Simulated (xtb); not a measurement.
CH3, charge -1, singlet, at a GFN2-xTB geometry.

The xtb input:
```
$ xtb mol.xyz --gfn 2 --chrg -1 --vomega --json

# file mol.xyz
4

C      0.09443537     0.09844229     0.10070566
H     -0.62720871    -0.62142525     0.62463322
H      0.66399153    -0.60849894    -0.59880803
H     -0.60339501     0.63927042    -0.63005917
```

**Question.** What does this run give for the vertical electron affinity (with the method's empirical shift), vertical ionisation energy (with the method's empirical shift)?

**Answer.** 
```
Item                                                               Result
--------------------------------------------------------------  ---------
vertical electron affinity (with the method's empirical shift)  -20.63 eV
vertical ionisation energy (with the method's empirical shift)    0.17 eV
```

The electron affinity here is for adding a second extra electron, to make CH3 with charge -2. GFN2-xTB's minimal valence basis forces that electron into C–H antibonding orbitals, where in reality it would simply leave, so the large negative value is an artefact of the basis and no physical affinity.
